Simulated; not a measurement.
The structure below was handed to an optimiser as a first guess. C2H6ClSi (intended: SMILES C[Si](C)Cl), reference geometry (rough xTB geometry).

```xyz
10

C     -1.5284    -0.4795     0.0316
Si    -0.0938     0.6327     0.6145
C      1.5997    -0.0322     0.0487
Cl    -0.3537     2.5060    -0.1962
H     -2.4356    -0.3083     0.6026
H     -1.2668    -1.5283     0.1310
H     -1.7574    -0.2861    -1.0150
H      1.6470    -0.0788    -1.0377
H      2.4106     0.6047     0.3861
H      1.7785    -1.0303     0.4344
```
Charge 0, spin multiplicity 2.

Level of theory: PBE0/def2-TZVP, unrestricted.

After 9 energy evaluations the energy has fallen by 4.38 kJ/mol and the intended bonds are there. The end point (Cs): minimum.

Final geometry:
Bonds (Å): C1–Si2 1.871, C1–H5 1.091, C1–H6 1.093, C1–H7 1.095, Si2–C3 1.871, Si2–Cl4 2.075, C3–H8 1.095, C3–H9 1.091, C3–H10 1.093; angles (°): Si2–C1–H5 111.0, Si2–C1–H6 110.2, Si2–C1–H7 110.1, H5–C1–H6 108.5, H5–C1–H7 108.4, H6–C1–H7 108.5, C1–Si2–C3 112.4, C1–Si2–Cl4 108.2, C3–Si2–Cl4 108.2, Si2–C3–H8 110.1, Si2–C3–H9 111.0, Si2–C3–H10 110.2, H8–C3–H9 108.4, H8–C3–H10 108.5, H9–C3–H10 108.5.

At the end point <S²> = 0.75. Bonds are judged by distance (1.2 times the sum of covalent radii, 1.32 for bridging hydrogen, 1.5 where pieces are held stiffly; atoms across a flat four-ring of two O, N, S or halogen bridges, and doubly bridged s-block atoms, are not joined).
